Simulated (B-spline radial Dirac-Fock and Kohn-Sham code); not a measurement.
Db³⁺ 5p3/2: cross section and angular parameters

System: dubnium as Db³⁺ in the configuration 1s2 2s2 2p6 3s2 3p6 3d10 4s2 4p6 4d10 4f14 5s2 5p6 5d10 5f14 6s2 6p6 6d2 (predicted ground configuration); threshold 364.0 eV (orbital energy of the model). These are calculated numbers from a radial finite-basis atomic code; the model is Dirac-Hartree-Slater photoionisation with a Latter tail; cross sections with all multipoles, angular parameters from the dipole term and its interference with E2.

The run's input, task.json:

```json
{"items": [{
  "Z": 105,
  "q": 3,
  "cfg": [[1, 0, 2], [2, 0, 2], [2, 1, 6], [3, 0, 2], [3, 1, 6], [3, 2, 10], [4, 0, 2], [4, 1, 6], [4, 2, 10], [4, 3, 14], [5, 0, 2], [5, 1, 6], [5, 2, 10], [5, 3, 14], [6, 0, 2], [6, 1, 6], [6, 2, 2]],
  "A": 268,
  "rrms": 5.9599,
  "do": "xps",
  "hv": [65.6, 71.1, 78.8, 87.3, 118.0, 134.0, 154.0, 170.0, 186.0, 201.0, 228.0, 555.0, 800, 1020.0, 1253.6, 1486.9, 1770.0, 1840.0, 1940.0, 2000, 2110.0, 2984.4, 3400.0, 4950.0, 5414.7, 5780.0, 9990.0, 12000, 15000]
}]}
```

Run with: `python xray2_run.py task.json out`

For linearly polarised light dσ/dΩ = σ/(4π) [1 + β P₂(cos θ) + (δ + γ cos²θ) sin θ cos φ], with θ from the polarisation vector and φ the angle between the beam and the projection of the electron momentum on the plane normal to the polarisation.

| hν (eV) | σ (kb) | β | γ | δ |
| --- | --- | --- | --- | --- |
| 555 | 148 | -0.366 | -0.145 | 0.085 |
| 800 | 99.2 | 0.210 | 0.089 | 0.077 |
| 1020 | 74.2 | 0.520 | 0.251 | 0.056 |
| 1253.6 | 56.6 | 0.740 | 0.347 | 0.037 |
| 1486.9 | ? | ? | ? | ? |
| 1770 | 34.5 | 1.029 | 0.391 | 0.010 |
| 1840 | 32.6 | 1.057 | 0.387 | 0.007 |
| 1940 | 30.1 | 1.094 | 0.380 | 0.004 |
| 2000 | 28.7 | 1.115 | 0.375 | 0.003 |
| 2110 | 26.5 | 1.149 | 0.363 | 0.000 |
| 2984.4 | 15.0 | 1.344 | 0.237 | -0.010 |
| 3400 | 12.0 | 1.405 | 0.176 | -0.011 |
| 4950 | 6.12 | 1.551 | 0.012 | -0.004 |
| 5414.7 | 5.17 | 1.580 | -0.015 | -0.001 |
| 5780 | 4.57 | 1.600 | -0.031 | 0.001 |
| 9990 | 1.51 | 1.726 | 0.057 | 0.027 |
| 12000 | 1.02 | 1.753 | 0.194 | 0.036 |
| 15000 | 0.619 | 1.777 | 0.445 | 0.046 |

Question: Give the values at Al Kα (taken as 1486.9 eV).

Answer: σ = 44.5 kb, β = 0.893, γ = 0.387, δ = 0.022.
